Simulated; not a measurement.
# A barrier at the coupled-cluster level

Start structure (CH$_{7}$BF$_{2}$Si, closed shell), relaxed at PBE0-D4/def2-TZVP:

B1  (-0.464, -0.160, -1.389)
C2  (0.747, 0.682, -1.881)
F3  (-0.408, -1.478, -1.285)
F4  (-1.630, 0.392, -1.092)
H5  (0.458, 0.175, 1.208)
Si6  (-0.280, -0.426, 2.352)
H7  (0.698, 0.766, -2.973)
H8  (1.699, 0.209, -1.639)
H9  (0.728, 1.697, -1.482)
H10  (0.622, -1.364, 3.064)
H11  (-1.469, -1.151, 1.844)
H12  (-0.702, 0.659, 3.273)
(Å)

The step: CH₃BF₂ ([CH3][B]([F])[F]) + SiH₄ → BSiH₃F₂ ([F][B]([F])[SiH3]) + CH₄; bonds formed: B1–Si6, C2–H5; bonds broken: B1–C2, H5–Si6. Computed with an electronic-structure code (basis: def2-TZVPP and def2-QZVPP); correlated methods freeze the cores. Extrapolation: Hartree–Fock as exp(−7.88 √X), correlation as X^−2.97. Energies below are by CCSD(T) at an estimated basis limit (MP2 extrapolated from triple and quadruple zeta, plus CCSD(T) − MP2 in triple zeta).

(1) What are the electronic barrier and the energy of the step, from the start structure to the end structure? (An estimate is asked for; the value comes from the calculation.)

T1 diagnostic: at most 0.013. The start structure is not quite a true minimum (one mode of 27i cm⁻¹). The end structure is not quite a true minimum (one mode of 68i cm⁻¹).

Results:

(1) By the calculation: Barrier 240.2 kJ/mol; step energy 32.4 kJ/mol (uphill); reverse barrier, their difference, 207.8 kJ/mol. Barrier and step energy count from the start structure, the reverse barrier from the end structure.

The saddle point: One imaginary mode of 1239i cm⁻¹.
| pair | start (Å) | saddle (Å) | end (Å) |
| --- | --- | --- | --- |
| B1–Si6 | 3.76 | 2.22 | 2.03 |
| C2–H5 | 3.14 | 1.43 | 1.09 |
| B1–C2 | 1.55 | 1.78 | 3.52 |
| H5–Si6 | 1.49 | 1.96 | 3.19 |

Zero-point energy (harmonic, PBE0-D4): ZPE is 204.6 kJ/mol at the start and 206.2 kJ/mol at the saddle, so the barrier goes from 240.2 to 241.7 kJ/mol.

Labels in which every atom is bracketed show which atoms are joined, not bond orders.

For scale, one of the runs: CCSD(T)/def2-TZVPP, 264 basis functions, launched by `dft run in.yaml --threads 8 --pin off --events-out ev --progress --plain --max-ram 19148MiB`. Hardware: 8 CPU threads of an AMD EPYC 7R43, shared host. Wall time 99 s; peak host memory 6.7 GiB.
